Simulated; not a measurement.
Calculated with an electronic-structure code (gas phase, PBE0-D4/def2-TZVP geometries, no zero-point term in ΔE). CCSD(T)/CBS is the MP2 limit (def2-TZVPP, def2-QZVPP) plus CCSD(T) − MP2 in def2-TZVPP, frozen cores. This one scheme is used for every species. DFT in def2-TZVPP. B3LYP here is the variant with VWN-RPA as its local correlation; programs differ in this.

Consider the cleavage of the Si–B bond: `[SiH3]B1C[SiH]1[SiH3]` + `BO` → `BO[SiH3]` + `[SiH3][SiH]1BC1`.

`[SiH3]B1C[SiH]1[SiH3]`:

Cartesian coordinates in Å:
```
Si 1.099 2.303 1.424
B 0.567 0.569 0.614
C 0.014 -0.730 1.089
Si -0.735 -0.021 -0.666
Si -0.668 -1.856 -2.087
H 1.232 2.262 2.909
H 2.420 2.694 0.856
H 0.123 3.372 1.072
H -0.354 -0.878 2.103
H 0.223 -1.688 0.607
H -2.010 0.748 -0.738
H -1.871 -2.718 -1.934
H 0.545 -2.648 -1.748
H -0.586 -1.409 -3.502
```

`BO`:

```xyz
5

B     0.239   -0.291   -0.188
O    -0.481    0.256    0.811
H     0.737   -1.357    0.026
H     0.363    0.281   -1.238
H    -0.859    1.110    0.589
```

`BO[SiH3]`:

Cartesian coordinates in Å:
```
B 0.751 1.149 0.747
O 0.731 -0.037 0.112
Si -0.497 -0.914 -0.576
H -0.270 1.771 0.895
H 1.804 1.554 1.153
H -1.787 -0.195 -0.423
H -0.555 -2.229 0.104
H -0.177 -1.099 -2.011
```

`[SiH3][SiH]1BC1`:

Cartesian coordinates in Å:
```
Si -1.032 1.588 -0.453
Si -0.409 -0.294 0.754
B 1.352 -0.982 1.062
C 1.037 -1.168 -0.382
H 0.183 2.128 -1.121
H -1.595 2.623 0.453
H -2.050 1.265 -1.489
H -1.567 -1.058 1.299
H 1.924 -1.644 1.865
H 0.992 -0.339 -1.090
H 1.164 -2.118 -0.900
```

```tsv
species	B3LYP energy (Eh)
`[SiH3]B1C[SiH]1[SiH3]`	-936.89500
`BO`	-101.96141
`BO[SiH3]`	-392.71840
`[SiH3][SiH]1BC1`	-646.16875
```

Question: Work out ΔE.

Answer: ΔE = (-392.71840) + (-646.16875) − (-936.89500) − (-101.96141) = -0.03074 Eh = -80.7 kJ/mol. CCSD(T)/CBS gives -76.1 kJ/mol.

Largest T1 diagnostic among the species: 0.015.

In def2-TZVPP, CCSD(T) changes the Hartree–Fock value by +32.2 kJ/mol (the triples alone add +5.0 kJ/mol) and MP2 changes it by +27.7 kJ/mol. The D4 term adds +4.0 kJ/mol with B3LYP and +2.5 kJ/mol with PBE0; it sums over pairs of atoms, weighted by their polarisabilities, and B3LYP, whose exchange is more repulsive, gets the larger term.

Wall times of runs on species here (5 to 14 atoms): PBE0-D4/def2-TZVPP single point (4 runs), 0.65 to 4.1 s each on 2 to 4 threads; PBE0-D4/def2-TZVP relaxation (4 runs), 3.9 to 47 s each on 2 to 4 threads; PBE0-D4/def2-TZVP vibrational analysis (3 runs), 13 s to 2.8 min each on 2 to 4 threads; MP2/def2-QZVPP single point (3 runs), 4.2 to 30 s each on 2 to 4 threads; CCSD(T)/def2-QZVPP single point, 37 s on 2 threads; CCSD(T)/def2-TZVPP single point (4 runs), 2.5 s to 13 min each on 2 to 4 threads. The processor was Arm Neoverse V2 (where recorded). Some hosts were shared with other jobs. The program was a development build.
